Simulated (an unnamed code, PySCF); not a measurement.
Reaction R1 + R2 → P1, each structure at its B3LYP-D3(BJ)/def2-TZVP stationary point, reached from a drawn start (curvature not checked).
R1: H4O4Si (SMILES O[Si](O)(O)O), charge 0, multiplicity 1.
P1, ClH5O4Si (SMILES Cl.O[Si](O)(O)O) (charge 0, multiplicity 1, Z-matrix in Å and degrees):
```
Si
O 1 1.6261
H 2 0.9627 1 117.75
O 1 1.6288 2 107.96 3 53.66
H 4 0.9603 1 118.37 2 -165.07
O 1 1.6308 2 107.76 3 179.52
H 6 0.9604 1 118.13 2 -37.22
O 1 1.6561 2 113.77 3 -63.84
H 8 0.9622 1 116.24 2 -85.49
H 8 1.8855 9 114.47 1 -123.37
Cl 10 1.3030 8 162.67 9 119.26
```
R2, HCl (SMILES Cl) (charge 0, multiplicity 1):
```json
[
 {"atom": "Cl", "x (Å)": "-0.6410", "y (Å)": "0.0000", "z (Å)": "0.0000"},
 {"atom": "H", "x (Å)": "0.6410", "y (Å)": "0.0000", "z (Å)": "0.0000"}
]
```

P less R. No zero-point or thermal terms. One arrangement of each flexible species, with no search for the lowest. No counterpoise correction.

Cores are frozen in the correlated methods.

Codes used: the unnamed code with Gaussian orbitals; PySCF for the D3/D4 terms. Each number belongs to the level named beside it.

Problem. One of these levels gives -3.80 kcal/mol for the reaction energy. Which?
A) B2PLYP/def2-TZVPPD
B) PBE-D3(BJ)/def2-TZVPPD
C) BHLYP/def2-TZVPPD

Solution. C, BHLYP/def2-TZVPPD. The others give -6.60 (PBE-D3(BJ)/def2-TZVPPD), -4.37 (B2PLYP/def2-TZVPPD)
